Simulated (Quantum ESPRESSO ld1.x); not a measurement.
The run below uses ld1.x (Quantum ESPRESSO 7.5).

```
 &input
    zed=94.0,
    iswitch=1,
    rel=2,
    dft='RXC-VWN',
    config='[Ne] 3s2 3p4',
    rel_dist='energy',
    lsmall=.true.,
    prefix='ld1',
    max_out_wfc=37,
    file_charge='ld1.rho',
 /
```

Command: `OMP_NUM_THREADS=1 ld1.x < ld1.in > ld1.out`

It prints, in part:

```
     Program LD1 v.7.5 starts

     --------------------------- All-electron run ----------------------------

     dirac relativistic calculation

     atomic number is 94.00
     dft =RXC-VWN   lsd =0 sic =0 latt =0  beta=0.20 tr2=1.0E-14
     Exchange-correlation= RXC-VWN
                           (   3   2   0   0   0   0   0)
     mesh =2145 r(mesh) = 100.35413 a.u. xmin = -8.00 dx = 0.00800
     1 Ry =  13.60569312 eV, c = 137.03599908

     n l j   nl                  e(Ry)          e(Ha)          e(eV)
     Spin orbit split results
     1 0 0.5 1S 1( 2.00)     -9435.7184     -4717.8592   -128379.4895
     2 0 0.5 2S 1( 2.00)     -2191.8319     -1095.9159    -29821.3916
     2 1 0.5 2P 1( 2.00)     -2139.0030     -1069.5015    -29102.6190
     2 1 1.5 2P 1( 4.00)     -1824.6914      -912.3457    -24826.1907
     3 0 0.5 3S 1( 2.00)      -874.3133      -437.1566    -11895.6382
     3 1 0.5 3P 1( 2.00)      -855.0061      -427.5031    -11632.9509
     3 1 1.5 3P 1( 2.00)      -769.8320      -384.9160    -10474.0981
     Averaged results
     1 0     1S 1( 2.00)     -9435.7184     -4717.8592   -128379.4895
     2 0     2S 1( 2.00)     -2191.8319     -1095.9159    -29821.3916
     2 1     2P 1( 6.00)     -1929.4619      -964.7310    -26251.6668
     3 0     3S 1( 2.00)      -874.3133      -437.1566    -11895.6382
     3 1     3P 1( 4.00)      -798.2234      -399.1117    -10860.3824

     final scf error:  8.6E-15 reached in  17 iterations

     Etot =  -43358.172280 Ry,  -21679.086140 Ha, -589917.986410 eV

     Ekin =   56736.647545 Ry,   28368.323772 Ha,  771941.415324 eV
     Encl = -103365.082444 Ry,  -51682.541222 Ha,-1406353.591371 eV
     Eh   =    3581.965266 Ry,    1790.982633 Ha,   48735.120190 eV
     Exc  =    -311.702646 Ry,    -155.851323 Ha,   -4240.930553 eV
```

Run on one thread of a shared host, so times are rough (Intel(R) Xeon(R) Processor @ 2.60GHz): 0.45 s of CPU time, 0.7 s wall, 17 iterations on 2145 mesh points.
